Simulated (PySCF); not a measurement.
C₅H₈FN.
Structure used (GFN2-xTB), in Å, numbered top down from 1:
```xyz
15
C5H8FN angstrom
C      2.394    0.399    0.865
C      1.171    0.583    0.405
C      0.535   -0.271   -0.655
F      1.476   -1.056   -1.289
C     -0.495   -1.189   -0.019
N     -1.660   -0.941    0.359
C     -2.288    0.338    0.252
H      3.032   -0.375    0.476
H      2.805    1.026    1.637
H      0.525    1.357    0.793
H      0.081    0.352   -1.440
H     -0.133   -2.200    0.131
H     -1.764    1.069   -0.373
H     -2.391    0.741    1.261
H     -3.293    0.175   -0.138
```

The closed-shell SCF was solved with PySCF and density fitting under several settings on one GFN2-xTB geometry (grid level 2 and gas phase unless stated).

```
                              settings  basis functions  SCF cycles     E (Eh)  HOMO (eV)  LUMO (eV)  dipole (D)
                        PBE0/def2-SVPD              207          14  -349.2461      -7.06      -0.58        2.13
                         PBE0/pcSseg-1              159          14  -349.4447      -7.00      -0.48        2.18
OPBE/pcSseg-1, IEF-PCM tetrahydrofuran              159          15  -349.6828      -5.56      -1.37        2.57
                        HSE06/6-311G**              174          14  -349.6014      -6.52      -0.78        2.07
```

Estimate the rows for these settings: (1) B97-D/6-31++G**, IEF-PCM chloroform, start guess huckel; (2) PBE0/6-311+G(2d,p), start guess atom.

```tsv
settings	basis functions	SCF cycles	E (Eh)	HOMO (eV)	LUMO (eV)	dipole (D)
B97-D/6-31++G**, IEF-PCM chloroform, start guess huckel	174	18	-349.6630	-5.66	-1.41	2.69
PBE0/6-311+G(2d,p), start guess atom	237	11	-349.5875	-7.07	-0.59	2.13
```

Over all rows, what range does the HOMO–LUMO gap span?

From 4.19 eV (OPBE/pcSseg-1, IEF-PCM tetrahydrofuran) to 6.52 eV (PBE0/pcSseg-1). The functional of the narrowest has no exact exchange, that of the widest 25 % exact exchange.

Compare two rows with the functional PBE0: PBE0/pcSseg-1 and PBE0/6-311+G(2d,p), start guess atom. Which energy is lower, and by how much?

PBE0/6-311+G(2d,p), start guess atom (237 functions) lies 0.1428 Eh or 90 kcal/mol below PBE0/pcSseg-1 (159 functions).

B97-D ran without the empirical dispersion term, which would shift the total energy alone. Cycle counts include a coarse-grid stage where the run had one. All basis functions are spherical, in the Pople sets too. The structure is a single GFN2-xTB conformer; no vibrational corrections.

Wall-clock times with 15 atoms in the input: PBE0/pcSseg-1 NMR shielding, 25 s; OPBE/pcSseg-1 NMR shielding, 28 s; TDDFT PBE0/def2-SVPD, 34 s; B97-D/6-31++G** NMR shielding, 44 s; PBE0/6-311+G(2d,p) NMR shielding, 53 s; HSE06/6-311G** indirect spin-spin coupling, 74 s. They ran on one thread of Arm Neoverse N1 (where recorded). Each time covers all that its run computed. Some hosts were shared, so the times are rough.
